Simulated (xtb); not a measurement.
xtb input (GFN2-xTB):

```bash
xtb mol.xyz --gfn 2 --ohess tight --chrg 0 --uhf 0
```
mol.xyz:
```
3

Ge    -0.01022447    -0.03878860     0.97578389
Br     0.99676839    -1.52634267    -0.46184881
Br    -1.05149850     1.51463015    -0.48056837
```

End of the output:

```
optimized geometry written to: xtbopt.xyz

           -------------------------------------------------
          | TOTAL ENERGY              -10.235752190946 Eh   |
          | TOTAL ENTHALPY            -10.228871029664 Eh   |
          | TOTAL FREE ENERGY         -10.265238980288 Eh   |
          | GRADIENT NORM               0.000056217842 Eh/α |
          | HOMO-LUMO GAP               3.306628375084 eV   |
           -------------------------------------------------

------------------------------------------------------------------------
------------------------------------------------------------------------
 total:
 SCF:
 ANC optimizer:
 analytical hessian:
```
